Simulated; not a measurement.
Consider the hydrogenolysis of a Ge–C bond: `C=[CH][GeH]1[CH2][CH2]1` + H₂ → `[CH2]1[CH2][GeH2]1` + `C=C`.

Isolated molecules relaxed with PBE0-D4/def2-TZVP; ΔE leaves out vibrations. CCSD(T)/CBS adds triple-zeta CCSD(T) − MP2 to the extrapolated MP2 energy (def2 sets, frozen cores). This one scheme is used for every species. DFT in def2-TZVPP. B3LYP here is the variant with VWN-RPA as its local correlation; programs differ in this. For Ge outer-core shells are correlated without core-valence functions, which leaves a few kJ/mol of doubt a bond. Scalar relativity is left out up to krypton. Each species was taken in one conformer, which may not be the lowest.

| level | ΔE (kJ/mol) | difference from CCSD(T)/CBS |
| --- | --- | --- |
| B3LYP-D4 | -34.0 | -3.4 |
| ωB97X-V | -35.8 | -5.2 |
| B2PLYP | -37.8 | -7.2 |
| PBE | -36.2 | -5.6 |
| r2SCAN | -33.3 | -2.7 |
| HF/def2-TZVPP | -60.2 | -29.6 |
| MP2/def2-TZVPP | -21.8 | 8.8 |
| HF/def2-QZVPP | -61.0 | -30.4 |
| SCS-MP2/def2-QZVPP | -29.5 | 1.1 |
| HF/CBS(def2) | -61.1 | -30.5 |
| CCSD(T)/CBS | -30.6 | 0 |

Largest T1 diagnostic among the species: 0.011.

From PBE to PBE0 (25 % exact exchange), in def2-TZVPP and without D4, ΔE moves by −4.3 kJ/mol. In def2-TZVPP, CCSD(T) changes the Hartree–Fock value by +29.8 kJ/mol (the triples alone add +6.2 kJ/mol) and MP2 changes it by +38.4 kJ/mol.

CCSD(T)/CBS has its own doubt, a few kJ/mol and more with outer-core shells, so smaller differences from it don't rank the levels.

Wall times of runs on species here (2 to 13 atoms): PBE0-D4/def2-TZVPP single point (4 runs), 0.05 to 3.2 s each on 2 threads, plus one NVIDIA H100 GPU for one of the runs; MP2/def2-QZVPP single point (2 runs), 4.5 to 24 s each on 2 threads, plus one NVIDIA H100 GPU for one of the runs. They ran on AMD EPYC 7R13 or Arm Neoverse V1 (where recorded). Some hosts and some GPUs were shared with other jobs. The program was a development build.
